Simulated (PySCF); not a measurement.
**Electronic absorption of C5H3N3S**

C₅H₃N₃S.
SMILES: `C#CC1=NSC(N=C)=N1`

Level of theory: TDDFT PBE0/def2-SVPD, vertical, gas phase, core orbitals frozen in the response in PySCF. Isolated species at its GFN2-xTB geometry (one conformer only). Torsions of this conformer, `[CH:1]#[C:2][c:3]1[n:4][s:5][c:6]([N:7]=[CH2:8])[n:9]1`: S5–C6–N7–C8 136°.

Question: List the vertical singlet excitations with oscillator strengths and describe the spectrum.

Answer: 

| state | E (eV) | E (kJ/mol) | λ (nm) | f | main configurations (H = HOMO, L = LUMO) |
| --- | --- | --- | --- | --- | --- |
| S1 | 3.86 | 373 | 321.1 | 0.053 | H→L (80%), H-1→L (10%) |
| S2 | 4.68 | 452 | 264.9 | 0.0095 | H-1→L (60%), H-2→L (20%) |
| S3 | 4.82 | 465 | 257.2 | 0.023 | H-2→L (52%), H-1→L (22%), H-3→L (10%) |
| S4 | 5.16 | 498 | 240.1 | 0.136 | H→L+1 (73%) |
| S5 | 5.26 | 507 | 235.9 | 0.010 | H-3→L (53%), H-2→L+1 (11%), H-2→L (11%) |
| S6 | 5.36 | 517 | 231.3 | 0.0070 | H→L+2 (74%), H-4→L (13%) |

Triplets (Tamm–Dancoff): T1 2.92 eV, H→L (84%); T2 3.71 eV, H→L+1 (57%), H-1→L (31%).

The lowest singlet comes at 321 nm (373 kJ/mol) in the ultraviolet; it is of moderate strength; its leading configuration is HOMO→LUMO (80%). The strongest level in the table is S4 at 5.16 eV (240 nm, f = 0.136). Löwdin shares by element: HOMO nitrogen 28% or more, sulfur 23%, carbon 13% or more (atoms not listed hold the other 35%); LUMO nitrogen 30% or more, carbon 27% or more, sulfur 13% (atoms not listed hold the other 30%). The oscillator strengths of these states sum to 0.239; summed over the whole spectrum of an exact calculation they would give the number of electrons, 70 (Thomas–Reiche–Kuhn). Of the 6 states listed, 4 reach f = 0.01 and none stays under 0.0005. The listed states span 1.50 eV, and the widest gap between neighbours is 0.82 eV (S1 to S2). Singlets were solved by full linear response, triplets in the Tamm–Dancoff approximation.

Timing: the TDDFT PBE0/def2-SVPD run behind this (12 atoms in its input) took 41 s of wall time on one thread of Arm Neoverse V1, with a peak memory of 0.94 GiB. The host was shared, so the time is rough.
